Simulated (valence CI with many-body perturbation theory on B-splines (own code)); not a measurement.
Forbidden lines of Rn XXXVI

Level of theory: relativistic CI+MBPT: five valence electrons over a frozen Dirac-Fock core [Kr] 4d10, radial functions for each j: 7 s, 7 p, 7 d, 7 f, 4 g, 2 h, with the one-electron correlation potential Σ1 (screened to all orders), the two-electron term Σ2, the three-electron term Σ3, Breit, model QED; selected single and double excitations, second order for the rest, scaled by the run's own slope (own B-spline code, finite nucleus).

The last digits are not significant, and no measured levels were compared; by estimate large intervals hold to a few tenths of a per cent, small ones and those within an open d or f shell to about a per cent. Among the levels kept, up to 960 cm⁻¹ of a level comes from second order outside the variational space, and about a tenth of that is noise between levels of different J, which matters for small intervals. Only levels of the ground parity were solved; by the run's estimate the other parity begins above the list, which can be wrong where configurations are misplaced.

Lines 1 to 50 of 120 in falling wavelength, among levels below 64.042 eV, chosen from the decays that carry over 1 % of a level's rate. Wavelengths and rates use the calculated energies. Weak lines are less certain than strong ones. Lines between different terms over intervals too small for the method are left out, as are lines whose strength nearly cancels. Where a level lies close to another of its J and parity, the split of strength between their lines is uncertain.

Levels are named by their leading jj configuration (3d3/2^4 stands for four electrons in 3d with j = 3/2), which in mixed levels can hold well under half, so a name can repeat and another be missing. Letters in brackets count levels of one name in rising energy.

```csv
λ vac (Å),Upper,Lower,Type,A (s⁻¹),Branch %
20900,(4f5/2^3 4f7/2^2) J=21/2,(4f5/2^3 4f7/2^2) J=19/2,M1,1.33e+00,100.0
15060,(4f5/2^4 4f7/2) J=13/2,(4f5/2^4 4f7/2) J=11/2 [a],M1,9.32e+00,46.0
13750,(4f5/2^4 4f7/2) J=1/2,(4f5/2^4 4f7/2) J=3/2 [a],M1,3.12e+01,99.2
12650,(4f5/2^3 4f7/2^2) J=17/2 [b],(4f5/2^3 4f7/2^2) J=19/2,M1,1.03e+00,3.0
11030,(4f5/2^4 4f7/2) J=13/2,(4f5/2^4 4f7/2) J=15/2,M1,1.09e+01,54.0
9685,(4f5/2^3 4f7/2^2) J=17/2 [b],(4f5/2^3 4f7/2^2) J=15/2 [b],M1,1.35e+01,39.0
7095,(4f5/2^4 4f7/2) J=11/2 [a],(4f5/2^4 4f7/2) J=9/2 [a],M1,1.38e+02,100.0
6675,(4f5/2^4 4f7/2) J=3/2 [b],(4f5/2^3 4f7/2^2) J=5/2 [b],M1,4.26e+01,2.4
6490,(4f5/2^3 4f7/2^2) J=9/2 [c],(4f5/2^3 4f7/2^2) J=7/2 [a],M1,4.39e+01,1.0
6052,(4f5/2^4 4f7/2) J=11/2 [b],(4f5/2^4 4f7/2) J=9/2 [b],M1,8.84e+01,6.3
5979,(4f5/2^3 4f7/2^2) J=17/2 [a],(4f5/2^3 4f7/2^2) J=15/2 [a],M1,5.41e+01,1.3
5973,(4f5/2^4 4f7/2) J=7/2 [b],(4f5/2^4 4f7/2) J=9/2 [a],M1,2.63e+01,1.2
5458,(4f5/2^4 4f7/2) J=9/2 [b],(4f5/2^4 4f7/2) J=7/2 [b],M1,1.97e+02,25.1
5317,(4f5/2^3 4f7/2^2) J=19/2,(4f5/2^3 4f7/2^2) J=17/2 [a],M1,1.40e+02,100.0
4769,(4f5/2^4 4f7/2) J=9/2 [b],(4f5/2^4 4f7/2) J=11/2 [a],M1,2.53e+01,3.2
4510,(4f5/2^3 4f7/2^2) J=5/2 [d],(4f5/2^3 4f7/2^2) J=7/2 [b],M1,6.25e+01,1.2
3783,(4f5/2^4 4f7/2) J=3/2 [b],(4f5/2^3 4f7/2^2) J=5/2 [a],M1,1.25e+02,7.0
3743,(4f5/2^3 4f7/2^2) J=17/2 [b],(4f5/2^3 4f7/2^2) J=17/2 [a],M1,8.67e+00,25.0
3639,(4f5/2^4 4f7/2) J=9/2 [a],(4f5/2^4 4f7/2) J=7/2 [a],M1,1.28e+03,100.0
3570,(4f5/2^3 4f7/2^2) J=15/2 [b],(4f5/2^3 4f7/2^2) J=13/2 [a],M1,3.96e+02,13.4
3424,(4f5/2^3 4f7/2^2) J=5/2 [a],(4f5/2^4 4f7/2) J=7/2 [b],M1,4.17e+02,4.1
3383,(4f5/2^3 4f7/2^2) J=7/2 [a],(4f5/2^3 4f7/2^2) J=5/2 [a],M1,4.49e+02,6.1
3241,(4f5/2^4 4f7/2) J=11/2 [b],(4f5/2^4 4f7/2) J=13/2,M1,6.68e+01,4.8
3092,(4f5/2^4 4f7/2) J=7/2 [b],(4f5/2^4 4f7/2) J=5/2,M1,1.32e+03,58.6
3020,(4f5/2^3 4f7/2^2) J=15/2 [b],(4f5/2^3 4f7/2^2) J=15/2 [a],M1,6.83e+01,2.3
2906,(4f5/2^3 4f7/2^2) J=11/2 [b],(4f5/2^3 4f7/2^2) J=11/2 [a],M1,4.62e+02,15.8
2886,(4f5/2^3 4f7/2^2) J=9/2 [b],(4f5/2^3 4f7/2^2) J=9/2 [a],M1,2.05e+02,3.5
2860,(4f5/2^3 4f7/2^2) J=9/2 [c],(4f5/2^3 4f7/2^2) J=9/2 [a],M1,4.82e+02,11.3
2852,(4f5/2^4 4f7/2) J=9/2 [b],(4f5/2^4 4f7/2) J=9/2 [a],M1,2.69e+01,3.4
2734,(4f5/2^3 4f7/2^2) J=7/2 [b],(4f5/2^3 4f7/2^2) J=5/2 [a],M1,1.10e+02,1.1
2703,(4f5/2^3 4f7/2^2) J=15/2 [a],(4f5/2^4 4f7/2) J=13/2,M1,5.25e+02,12.6
2668,(4f5/2^3 4f7/2^2) J=13/2 [b],(4f5/2^3 4f7/2^2) J=13/2 [a],M1,1.02e+02,3.9
2667,(4f5/2^4 4f7/2) J=11/2 [b],(4f5/2^4 4f7/2) J=11/2 [a],M1,8.15e+01,5.8
2628,(4f5/2^3 4f7/2^2) J=13/2 [b],(4f5/2^3 4f7/2^2) J=11/2 [a],M1,6.86e+02,26.2
2563,(4f5/2^3 4f7/2^2) J=9/2 [b],(4f5/2^4 4f7/2) J=11/2 [b],M1,3.66e+02,6.2
2551,(4f5/2^3 4f7/2^2) J=9/2 [a],(4f5/2^4 4f7/2) J=7/2 [b],M1,1.61e+02,1.4
2532,(4f5/2^3 4f7/2^2) J=5/2 [c],(4f5/2^3 4f7/2^2) J=3/2 [a],M1,1.81e+02,1.9
2473,(4f5/2^3 4f7/2^2) J=7/2 [a],(4f5/2^4 4f7/2) J=9/2 [b],M1,2.93e+02,4.0
2460,(4f5/2^3 4f7/2^2) J=5/2 [b],(4f5/2^4 4f7/2) J=7/2 [b],M1,1.71e+02,1.5
2395,(4f5/2^3 4f7/2^2) J=5/2 [c],(4f5/2^3 4f7/2^2) J=5/2 [b],M1,2.19e+02,2.4
2375,(4f5/2^3 4f7/2^2) J=13/2 [a],(4f5/2^4 4f7/2) J=13/2,M1,2.44e+03,57.4
2302,(4f5/2^3 4f7/2^2) J=17/2 [b],(4f5/2^3 4f7/2^2) J=15/2 [a],M1,8.67e+00,25.0
2261,(4f5/2^4 4f7/2) J=7/2 [b],(4f5/2^4 4f7/2) J=7/2 [a],M1,6.80e+02,30.3
2220,(4f5/2^3 4f7/2^2) J=5/2 [d],(4f5/2^3 4f7/2^2) J=3/2 [a],M1,1.67e+03,32.2
2218,(4f5/2^3 4f7/2^2) J=11/2 [b],(4f5/2^4 4f7/2) J=11/2 [b],M1,1.91e+02,6.5
2210,(4f5/2^4 4f7/2) J=7/2 [a],(4f5/2^5) J=5/2,M1,4.76e+03,100.0
2171,(4f5/2^3 4f7/2^2) J=15/2 [a],(4f5/2^4 4f7/2) J=15/2,M1,3.65e+03,87.4
2114,(4f5/2^3 4f7/2^2) J=13/2 [c],(4f5/2^3 4f7/2^2) J=15/2 [a],M1,1.65e+02,4.0
2080,(4f5/2^3 4f7/2^2) J=3/2 [b],(4f5/2^3 4f7/2^2) J=5/2 [b],M1,2.71e+02,5.9
2076,(4f5/2^3 4f7/2^2) J=11/2 [a],(4f5/2^4 4f7/2) J=11/2 [a],M1,2.13e+03,37.7
```

The calculation behind this needed 6.7 min of wall time on one thread of Intel Xeon at 2.3 GHz. The host was shared with other jobs.
